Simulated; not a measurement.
Cm, 96 electrons, occupied as [Rn] 5f8 7s2 (not the ground configuration). Calculated with a radial shooting solver on a logarithmic mesh with Libxc functionals: scalar-relativistic Kohn-Sham, PBE, spin-polarised, spherical densities, point nucleus; open shells are filled with parallel spins first (spin-orbit coupling, left out, can overturn this in heavy ions).

Normalised radial functions P(r) = r R(r), r in bohr:

```
   r/bohr * 7s down (the largest magnitude, 0.539, reaches the edge; | marks zero)
 0.002013                             | *
 0.003332                             | *
 0.005515                             | *
 0.009203                             |*
  0.01523                             *
  0.02522                           * |
  0.04174                           * |
   0.0691                             | *
   0.1144                             |   *
   0.1893                         *   |
   0.3134                            *|
   0.5188                             |       *
   0.8588                     *       |
    1.422                      *      |
    2.372                             |                   *
    3.927                             |                          *
      6.5                             |            *
    10.76                             | *
    17.81                             *
```

7s down: eigenvalue -3.709 eV, 6 radial nodes at r = 0.0142, 0.0589, 0.152, 0.331, 0.698, 1.64 bohr, <r> = 4.13 bohr, 90 % of the charge inside 6.13 bohr.

Time and hardware: the calculation behind this took 0.47 s on one thread (processor not recorded).
